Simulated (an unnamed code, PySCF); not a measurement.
Stretching the Ga1–F4 bond in FGaH4O (SMILES O.[F][GaH2]) (multiplicity 1 held, fragments rigid). Energies count from the point at 1.816 Å.
Geometry at that point (charge 0, multiplicity 1):
```xyz
7

Ga     0.3546    -0.4193    -0.0457
H      0.6278    -1.1926     1.2783
H      1.2666    -0.1870    -1.2956
F     -1.4140    -0.2832    -0.4327
O      0.0384     1.6280     0.6115
H     -0.9085     1.5997     0.3859
H      0.4416     2.3020     0.0500
```

R- and RO- levels are restricted; in cc, def2 and unpolarised 6-31G sets they are followed outwards from rest. Unrestricted levels (U-) break spin symmetry where that is lower. Left out are points that failed, MP2 points in a non-variational dive below the minimum, coupled-cluster points behind a sign of a changed root (a jump of the amplitudes, or a one-step jump against full CI or MRCI), small-basis points behind a change of solution, and semi-empirical points at long bonds. Curves can end on different states.

Frozen-core correlation. Filled d and f shells under p-block atoms count as core. Rows in 3-21G carry no dispersion term and start afresh at each structure; the Pople sets are all-electron and without relativity.

The values were computed with the unnamed code (Gaussian orbitals); PySCF for 3-21G rows. Values without a source in brackets are computed.

Energies in kJ/mol.

| R (Å) | R-HF/3-21G | U-r2SCAN/cc-pVTZ | R-B3LYP/cc-pVTZ | R-CCSD(T)/cc-pVTZ |
|---|---|---|---|---|
| 1.452 | 209 | 243 | 256 | 261 |
| 1.634 | 10 | 37 | 43 | 43 |
| 1.816 | 0 | 0 | 0 | 0 |
| 1.997 | 62 | 29 | 24 | 27 |
| 2.179 | 146 | ___ | 74 | 81 |
| 2.451 | 276 | 169 | 158 | 173 |
| 2.723 | 391 | 251 | 238 | 261 |
| 3.177 | 540 | 361 | 348 | 382 |
| 3.631 | 650 | 430 | 428 | 475 |
| 4.176 | 752 | 476 | 496 | 548 |
| 4.902 | 848 | ___ | 551 | left out |
| 5.810 | 916 | 521 | 586 | left out |

Problem. Some entries are withheld; supply them.

Solution. 
- 4.902, U-r2SCAN/cc-pVTZ: 506
- 2.179, U-r2SCAN/cc-pVTZ: 81

Doubts at one or more of the structures used: a restricted determinant that unrestricted orbitals would lower (R-HF/3-21G, R-B3LYP/cc-pVTZ, R-CCSD(T)/cc-pVTZ); a spin-contaminated determinant (U-r2SCAN/cc-pVTZ); T1 above 0.05 (R-CCSD(T)/cc-pVTZ).

The unnamed code is a program for electronic structure.
